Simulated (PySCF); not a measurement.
Geometry:
```csv
atom,x (Å),y (Å),z (Å)
W1,-0.035,-0.004,0.001
C2,-0.058,-0.013,2.053
S3,-0.059,-0.019,3.600
C4,-0.014,0.008,-2.052
S5,0.024,0.021,-3.599
C6,1.991,-0.002,0.022
S7,3.538,0.000,0.045
C8,-2.149,-0.010,-0.020
O9,-3.288,-0.014,-0.033
C10,-0.008,2.077,0.010
O11,0.029,3.216,0.015
C12,0.005,-2.086,-0.008
O13,0.053,-3.225,-0.011
```

Geometry: PBE0-D3(BJ)/def2-SVP; GIAO absolute shieldings from PySCF, gas phase, scalar relativity only through the core potential, averaged over equivalent atoms.

At B3LYP/pcSseg-1 (def2-TZVP on W) (265 basis functions, 79 s wall time on 1 thread of an Arm Neoverse V1, shared host):
| atoms | σ (ppm) |
| --- | --- |
| C2/C4 | -162.7 |
| C6 | -158.7 |
| C10/C12 | -33.5 |
| C8 | -32.8 |
| S3/S5 | 96.3 |
| S7 | 129.1 |
| O9 | -91.2 |
| O11/O13 | -86.6 |

Question: Estimate the result of repeating the calculation with PBE0/pcSseg-1 (def2-TZVP on W).

Answer: 
```csv
atoms,σ at PBE0/pcSseg-1 (def2-TZVP on W),change
C2/C4,-155.7,+7.0
C6,-151.1,+7.6
C10/C12,-28.5,+5.0
C8,-28.3,+4.5
S3/S5,103.0,+6.7
S7,137.5,+8.4
O9,-90.7,+0.5
O11/O13,-85.2,+1.4
```

The largest change is at S7 (sulfur bonded to C). Cost: 265 basis functions, 2.4 min wall time on 1 thread of an Arm Neoverse V1, shared host. The order of the carbon signals is the same at both levels.

W is described by an effective core potential, so it has no shielding of its own here; spin–orbit effects on the atoms bonded to it, which can be large, are absent, and the values of these neighbours are rough.
